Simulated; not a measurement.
Exchange energies: the exact (Fock) value of the Kohn-Sham orbitals and density-functional approximations, as 100 (|E| - |E exact|)/|E exact|, negative where the magnitude is too small. Species: Ca [Ar] 4s2; As [Ar] 3d10 4s2 4p3; Rn [Rn]. Calculated with a radial shooting solver on a logarithmic mesh with Libxc functionals: non-relativistic Kohn-Sham, LDA (Slater exchange, Perdew-Wang correlation), spin-polarised, spherical densities, point nucleus. Every spin shell is full or empty, so the densities are truly spherical. Functionals are evaluated on that one density, not self-consistently.

\begin{tabular}{lrrr}
functional & Ca & As & Rn \\ \hline
exact (hartree) & -35.1351 & -81.3170 & -387.267 \\
LDA & -7.33 & -5.59 & -3.71 \\
B88 & +0.04 & +0.21 & +0.03 \\
PBE & -0.46 & -0.28 & -0.37 \\
PW91 & -0.04 & +0.16 & +0.01 \\
OPTX & +0.17 & +0.93 & +1.93 \\
AM05 & -6.51 & -5.11 & -3.53 \\
B86b & +0.13 & +0.22 & -0.04 \\
G96 & +0.15 & +0.45 & +0.43 \\
EV93 & +0.90 & +0.21 & -0.58 \\
APBE & +0.61 & +0.59 & +0.20 \\
TPSS & +0.19 & +0.06 & -0.48 \\
revTPSS & -0.54 & -0.66 & -0.93 \\
MS2 & +0.01 & -0.29 & -0.70 \\
Tao-Mo & -0.22 & -0.51 & -0.87 \\
\end{tabular}

Run times: 3 timed runs behind this took 0.16 to 0.31 s of wall time each, on one thread (processor not recorded).
